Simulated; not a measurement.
`C[O][Al]([NH2])[Cl]` + `FCC[SiH3]` → `[NH2][Al]([Cl])[CH2][SiH3]` + `COCF`  (formal exchange of groups at the Al–O bond)

Gas-phase electronic energies from the program, PBE0-D4/def2-TZVP geometries. CCSD(T)/CBS adds triple-zeta CCSD(T) − MP2 to the extrapolated MP2 energy (def2 sets, frozen cores). One conformer a species, not always the lowest.

```json
{"species": "`C[O][Al]([NH2])[Cl]`", "CCSD(T)/CBS(def2) energy (Eh)": "-872.89306"}
{"species": "`FCC[SiH3]`", "CCSD(T)/CBS(def2) energy (Eh)": "-469.17718"}
{"species": "`[NH2][Al]([Cl])[CH2][SiH3]`", "CCSD(T)/CBS(def2) energy (Eh)": "-1087.97131"}
{"species": "`COCF`", "CCSD(T)/CBS(def2) energy (Eh)": "-254.05716"}
```

Problem. Work out ΔE.

Solution. ΔE = (-1087.97131) + (-254.05716) − (-872.89306) − (-469.17718) = 0.04177 Eh = +109.7 kJ/mol.

Largest T1 diagnostic among the species: 0.011.

From PBE to PBE0 (25 % exact exchange), in def2-TZVPP and without D4, ΔE moves by +4.4 kJ/mol. In def2-TZVPP, CCSD(T) changes the Hartree–Fock value by −11.6 kJ/mol (the triples alone add −3.6 kJ/mol) and MP2 changes it by −7.9 kJ/mol.

Wall times of runs on species here (9 to 12 atoms): PBE0-D4/def2-TZVPP single point (4 runs), 1.4 to 4.8 s each; CCSD(T)/def2-TZVPP single point (4 runs), 43 s to 9.1 min each. They ran on 2 to 4 threads of Arm Neoverse V1. The hosts were shared with other jobs. The program was a development build.
